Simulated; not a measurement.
Input (SVWN5/def2-TZVPD):

Input:
```yaml
crystal:
  periodic: [false, false, false]
  atoms:
    - {symbol: C, position_ang: [-2.71302908, -0.14119374, -0.34216497]}
    - {symbol: C, position_ang: [-1.32114851, 0.32373894, 0.07267569]}
    - {symbol: C, position_ang: [-0.21126310, -0.62704639, -0.42065810]}
    - {symbol: C, position_ang: [1.16182687, -0.23128882, -0.00617547]}
    - {symbol: C, position_ang: [1.86354528, 0.93366433, -0.61266889]}
    - {symbol: O, position_ang: [1.39705449, -0.47235889, 1.33476225]}
    - {symbol: H, position_ang: [-2.93160301, -1.13210544, 0.06318649]}
    - {symbol: H, position_ang: [-3.48619980, 0.54220656, 0.01426908]}
    - {symbol: H, position_ang: [-2.79977304, -0.20378634, -1.42995602]}
    - {symbol: H, position_ang: [-1.25917333, 0.39700668, 1.16106849]}
    - {symbol: H, position_ang: [-1.13605635, 1.32818361, -0.31962347]}
    - {symbol: H, position_ang: [-0.24955618, -0.68321448, -1.51266068]}
    - {symbol: H, position_ang: [-0.41898849, -1.63305529, -0.04240783]}
    - {symbol: H, position_ang: [1.50820871, 1.89600958, -0.20870487]}
    - {symbol: H, position_ang: [1.71039389, 0.95571914, -1.69218144]}
    - {symbol: H, position_ang: [2.94332876, 0.89107132, -0.43334368]}
    - {symbol: H, position_ang: [2.26339420, -0.12641007, 1.57620648]}
basis:
  gaussian:
    orbitals: def2-TZVPD
hamiltonian:
  xc: {name: SVWN5}
magnetization: {spin_polarized: true, initial_magnetization: 1}
output: {forces: true}
```

End of the output:

```
Atom 3 at     1.161827    -0.231289    -0.006175 Å, force    -0.173955     0.210913     0.214819 eV/Å
Atom 4 at     1.863545     0.933664    -0.612669 Å, force    -0.396995    -0.736219     0.389420 eV/Å
Atom 5 at     1.397054    -0.472359     1.334762 Å, force    -0.661771    -0.134323    -0.732653 eV/Å
Atom 6 at    -2.931603    -1.132105     0.063186 Å, force    -0.047357    -0.303046     0.122377 eV/Å
Atom 7 at    -3.486200     0.542207     0.014269 Å, force    -0.222849     0.199053     0.103889 eV/Å
Atom 8 at    -2.799773    -0.203786    -1.429956 Å, force    -0.009416    -0.022287    -0.326331 eV/Å
Atom 9 at    -1.259173     0.397007     1.161068 Å, force     0.049426     0.007690     0.363536 eV/Å
Atom 10 at    -1.136056     1.328184    -0.319623 Å, force     0.090060     0.319014    -0.132795 eV/Å
Atom 11 at    -0.249556    -0.683214    -1.512661 Å, force    -0.017665    -0.004883    -0.364067 eV/Å
Atom 12 at    -0.418988    -1.633055    -0.042408 Å, force    -0.089552    -0.341322     0.148594 eV/Å
Atom 13 at     1.508209     1.896010    -0.208705 Å, force    -0.131007     0.321246     0.142521 eV/Å
Atom 14 at     1.710394     0.955719    -1.692181 Å, force    -0.056366    -0.009986    -0.338159 eV/Å
Atom 15 at     2.943329     0.891071    -0.433344 Å, force     0.332757    -0.011240     0.055154 eV/Å
Atom 16 at     2.263394    -0.126410     1.576206 Å, force     0.521439     0.241901     0.113253 eV/Å
Dipole moment:     0.164976     0.224577    -0.071911 e Å
```
